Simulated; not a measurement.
A set of 12 reactions (hydrogenolysis), with CCSD(T)/CBS values in kJ/mol:

| reaction | ΔE |
| --- | --- |
| `NB(O)[SeH]` + H₂ → `NBO` + H₂Se | 21.6 |
| `[SiH3][SiH2][CH2][GaH2]` + H₂ → `[SiH3][CH2][GaH2]` + SiH₄ | -17.6 |
| `CB(Cl)B[SiH3]` + H₂ → `BB(C)Cl` + SiH₄ | -24.8 |
| `C[C@@H]1O[C@H]1F` + H₂ → `CC1CO1` + H–F | -76.1 |
| `C[S][Mg][S]C` + H₂ → `C[S][MgH]` + CH₃SH | 99.7 |
| `CO[SiH](O)S` + H₂ → `O[SiH2]S` + CH₃OH | 92.7 |
| `C[SiH](Cl)CCl` + H₂ → `ClC[SiH2]Cl` + CH₄ | -13.9 |
| `N#C[Si](N)(N)Cl` + H₂ → `N[SiH](N)Cl` + `C#N` | 27.6 |
| `[SiH3][CH2][InH2]` + H₂ → `[CH3][InH2]` + SiH₄ | -7.3 |
| `BOCCC` + H₂ → `BOCC` + CH₄ | -67.5 |
| `FC1=CC1Cl` + H₂ → `ClC1C=C1` + H–F | -124.8 |
| `BC1O[AsH][SiH2]1` + H₂ → `C1O[AsH][SiH2]1` + BH₃ | 10.2 |

Isolated molecules relaxed with PBE0-D4/def2-TZVP; ΔE leaves out vibrations. CCSD(T)/CBS adds triple-zeta CCSD(T) − MP2 to the extrapolated MP2 energy (def2 sets, frozen cores). This one scheme is used for every species. DFT in def2-TZVPP. def2 core potentials past Kr. For As, Ga, In, Mg, Se outer-core shells are correlated without core-valence functions, which leaves a few kJ/mol of doubt a bond. Scalar relativity is left out up to krypton. One conformer a species, not always the lowest.

Q: Give the mean, mean absolute and largest difference (level minus CCSD(T)/CBS, kJ/mol) for: PBE-D4, r2SCAN-D4, PBE0-D4, ωB97X-V, ωB97M-V, B2PLYP, r2SCAN, PBE0, HF/def2-TZVPP, MP2/def2-TZVPP, SCS-MP2/def2-TZVPP, CCSD/def2-TZVPP, MP2/CBS(def2), CCSD/CBS(def2). (Best estimate.)

A: Computed: 
```tsv
level	mean	mean absolute	largest
PBE-D4	7.1	10.0	26.9
r2SCAN-D4	6.3	7.4	22.9
PBE0-D4	2.3	6.3	15.4
ωB97X-V	-1.0	6.4	16.3
ωB97M-V	-0.1	5.4	13.4
B2PLYP	-4.5	7.7	-11.5
r2SCAN	4.8	6.7	22.6
PBE0	-2.4	7.6	-14.6
HF/def2-TZVPP	-22.0	22.8	-48.9
MP2/def2-TZVPP	2.1	3.2	7.2
SCS-MP2/def2-TZVPP	-3.4	4.6	-10.7
CCSD/def2-TZVPP	-6.4	6.9	-13.2
MP2/CBS(def2)	3.8	5.5	11.0
CCSD/CBS(def2)	-4.8	4.8	-9.3
```

The largest T1 diagnostic in the set is 0.014, for `BC1O[AsH][SiH2]1` (customary mark 0.02).

CCSD(T)/CBS is a level of theory with its own doubt, and the functionals carry their triple-zeta basis error, so these figures describe this set and don't rank the functionals.

Wall times of runs on species here (2 to 14 atoms): PBE-D4/def2-TZVPP single point (33 runs), 0.1 to 5.5 s each; r2SCAN-D4/def2-TZVPP single point (33 runs), 0.2 to 9.5 s each; B97M-V/def2-TZVPP single point (26 runs), 0.15 to 17 s each; wB97M-V/def2-TZVPP single point (33 runs), 0.15 to 23 s each; PBE0-D4/def2-TZVP relaxation (33 runs), 0.15 s to 2.1 min each; PBE0-D4/def2-TZVP vibrational analysis (26 runs), 0.15 s to 4 min each. They ran on 2 to 4 threads of various AMD EPYC, Arm Neoverse and Intel Xeon processors (where recorded). Some hosts were shared with other jobs. The program was a development build.
